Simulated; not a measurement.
The structure below was handed to an optimiser as a first guess. [PH3]+, start shape: T-shaped.

```xyz
4

P     -0.3612     0.0000     0.0000
H     -0.3612     0.0000     1.4446
H     -0.3612     0.0000    -1.4446
H      1.0835     0.0000     0.0000
```
Charge +1, spin multiplicity 2.

**Question.** Where does a relaxation with frozen-core CCSD(T)/def2-TZVP, unrestricted as run take it?

**Answer.** After 6 energy evaluations the energy has fallen by 35.7 kcal/mol and the intended bonds are there, in a shape that is trigonal planar. The end point (D3h): first-order saddle, 662i cm⁻¹. The lowest imaginary mode moves mainly H2, H3, H4.
Displaced along the imaginary mode, the structure relaxes by a further 3.06 kcal/mol and now the bonds are those of the previous point, in a shape that is pyramidal, angles summing to 340° (now against before: another conformation or arrangement). The end point (C3v): minimum.

Final geometry:
```xyz
4

P      0.0000     0.1329     0.0000
H     -0.6753    -0.2378     1.1696
H     -0.6753    -0.2378    -1.1696
H      1.3505    -0.2378     0.0000
```

At the end point <S²> of the reference = 0.76. Bonds are judged by distance (1.2 times the sum of covalent radii, 1.32 for bridging hydrogen, 1.5 where pieces are held stiffly; atoms across a flat four-ring of two O, N, S or halogen bridges, and doubly bridged s-block atoms, are not joined).
